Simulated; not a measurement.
Reactions of `[CH3][Al]([SH])[Br]`.

Isolated molecules relaxed with PBE0-D4/def2-TZVP; ΔE leaves out vibrations. CBS: MP2 limit from def2 TZ/QZ plus the TZ coupled-cluster correction, frozen cores. This one scheme is used for every species. Double bonds are as drawn, so ΔE can hold a change between cis and trans. Functionals use def2-TZVPP. For Br, Ga outer-core shells are correlated without core-valence functions, which leaves a few kJ/mol of doubt a bond. Scalar relativity is left out up to krypton. Each species was taken in one conformer, which may not be the lowest.

```json
{"reaction": "`[CH3][Al]([SH])[Br]` + `OBO` → `COBO` + `[SH][AlH][Br]`", "CCSD(T)/CBS(def2) (kJ/mol)": "?"}
{"reaction": "`[CH3][Al]([SH])[Br]` + `B/C=C/C` → `B/C(C)=C/C` + `[SH][AlH][Br]`", "CCSD(T)/CBS(def2) (kJ/mol)": "50"}
{"reaction": "`[CH3][Al]([SH])[Br]` + `C/N=[C](\\C)[GaH2]` → `[CH3][Al]([GaH2])[Br]` + `C/N=C(\\C)S`", "CCSD(T)/CBS(def2) (kJ/mol)": "98"}
{"reaction": "`[CH3][Al]([SH])[Br]` + SiH₄ → `[CH3][Al]([SiH3])[Br]` + H₂S", "CCSD(T)/CBS(def2) (kJ/mol)": "113"}
{"reaction": "`[CH3][Al]([SH])[Br]` + `Br[SiH]1CCO1` → `[CH3][Al]([Br])[Br]` + `S[SiH]1CCO1`", "CCSD(T)/CBS(def2) (kJ/mol)": "?"}
{"reaction": "`[CH3][Al]([SH])[Br]` + `BC[SiH](F)Cl` → `[SH][Al]([Cl])[Br]` + `BC[SiH](C)F`", "CCSD(T)/CBS(def2) (kJ/mol)": "-52"}
```

Question: Fill in the missing values. (Best estimate.)

Answer: Computed: `[CH3][Al]([SH])[Br]` + `OBO` → `COBO` + `[SH][AlH][Br]`: +104.4 kJ/mol; `[CH3][Al]([SH])[Br]` + `Br[SiH]1CCO1` → `[CH3][Al]([Br])[Br]` + `S[SiH]1CCO1`: -9.8 kJ/mol.

Largest T1 diagnostic: 0.013, for `OBO`.

Wall times of runs on species here (3 to 14 atoms): PBE0-D4/def2-TZVPP single point (18 runs), 0.25 to 8.6 s each on 2 to 4 threads, plus one NVIDIA H100 GPU for one of the runs; CCSD(T)/def2-TZVPP single point (18 runs), 0.3 s to 4.4 min each on 2 to 4 threads, plus one NVIDIA H100 GPU for 2 of the runs. They ran on various AMD EPYC, Arm Neoverse and Intel Xeon processors (where recorded). Some hosts and some GPUs were shared, so the times are rough. The program was a development build.
